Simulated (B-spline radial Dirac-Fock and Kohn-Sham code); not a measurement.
## Electron momentum distribution of Pu⁶⁵⁺: Compton profiles

System: the Pu⁶⁵⁺ ion, [Ar] 3d10 4s1.

Input of the calculation (task.json; shells as n, l, electrons):

```json
{"items": [{
  "Z": 94,
  "q": 65,
  "cfg": [[1, 0, 2], [2, 0, 2], [2, 1, 6], [3, 0, 2], [3, 1, 6], [3, 2, 10], [4, 0, 1]],
  "A": 244,
  "rrms": 5.8948,
  "do": ["scatter"],
  "s": [0.0, 0.06, 0.07, 0.09, 0.11, 0.13, 0.16, 0.2, 0.25, 0.3, 0.37, 0.45, 0.55, 0.67, 0.82, 1.0, 1.22, 1.5, 1.83, 2.24, 2.73, 3.34, 4.09],
  "pz": [0, 0.1, 0.14, 0.2, 0.29, 0.42, 0.6, 0.86, 1.2, 1.8, 2.5, 3.6, 5.1, 7.4, 11.0, 15.0, 22.0, 31.0, 44.0, 63.0, 90.0],
  "hv_scatter": [1000, 2000, 8047.8, 17479.3, 20000, 100000, 200000, 500000]
}]}
```

Run with: `python xray_run.py task.json out`

Calculated with a B-spline atomic structure program, using the impulse approximation on Dirac-Fock orbitals of the configuration average with a finite nucleus. pz is in atomic units of momentum; subshell profiles are per electron, for a selection of subshells; open shells are spread over both j values by their weights.

```
  pz   J total   J 2s1/2   J 3d3/2   J 3d5/2   J 4s1/2
   0    0.7879    0.0257    0.0228    0.0236    0.0909
 0.6    0.7856    0.0257    0.0228    0.0236    0.0893
0.86    0.7833    0.0257    0.0228    0.0236    0.0876
 1.2    0.7791    0.0256    0.0228    0.0236    0.0846
 1.8    0.7687    0.0255    0.0228    0.0236    0.0774
 2.5    0.7528    0.0253    0.0228    0.0236    0.0668
 3.6    0.7226    0.0248    0.0228    0.0236    0.0485
 5.1    0.6786    0.0239    0.0228    0.0235    0.0277
 7.4    0.6149    0.0221    0.0226    0.0233    0.0141
  11    0.5093    0.0185    0.0212    0.0217    0.0124
  15    0.3798    0.0140    0.0176    0.0177   0.00623
  22    0.2123   0.00733   0.00959   0.00920   0.00153
  31    0.1061   0.00256   0.00325   0.00290   0.00114
  44   0.04499  0.000740  0.000608  0.000494  0.000213
  63   0.01724  0.000610  6.67e-05  4.72e-05  4.76e-05
  90  0.006530  0.000433  5.39e-06  3.14e-06  3.93e-05
```

J(0) = 0.7879. The 3p3/2 subshell gives the largest part, 18 %.

Mean momentum ⟨p⟩ by subshell (a.u.): 1s1/2 116, 2s1/2 41.4, 2p1/2 53.5, 2p3/2 42.5, 3s1/2 21.0, 3p1/2 24.8, 3p3/2 21.7, 3d3/2 25.9, 3d5/2 24.9, 4s1/2 13.3.
